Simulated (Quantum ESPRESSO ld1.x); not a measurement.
Pb II, 81 electrons, occupied as [Hg] 6p1 (the NIST ground configuration). All-electron calculation, scalar-relativistic Kohn-Sham, PBE, spin-unpolarised, spherical densities, point nucleus. Program: ld1.x of Quantum ESPRESSO 7.5.

Normalised radial functions P(r) = r R(r), r in bohr:

```
   r/bohr * 4f, o 5d (the largest magnitude, 1.51, reaches the edge; | marks zero, & curves that meet)
 0.004345                             &
 0.006178                             &
 0.008855                             &
  0.01259                             &
  0.01805                             &
  0.02566                             *o
  0.03678                             * o
   0.0523                             |* o
  0.07497                             |  * o
   0.1066                             |     &
   0.1528                             |  o         *
   0.2172                         o   |                    *
   0.3114                    o        |                          *
   0.4428                        o    |                         *
   0.6346                             |      o         *
   0.9024                             |       *       o
    1.293                             | *             o
    1.839                             *         o
    2.636                             *   o
    3.748                             *o
    5.372                             &
    7.639                             &
    10.95                             &
    15.57                             &
    22.32                             &
    31.73                             &
    45.48                             &
```

4f: eigenvalue -140.60 eV, 0 radial nodes, <r> = 0.454 bohr, 90 % of the charge inside 0.720 bohr. 5d: eigenvalue -28.852 eV, 2 radial nodes at r = 0.183, 0.523 bohr, <r> = 1.30 bohr, 90 % of the charge inside 1.97 bohr.

The run behind this took 1.8 s of wall time on one thread (processor not recorded).
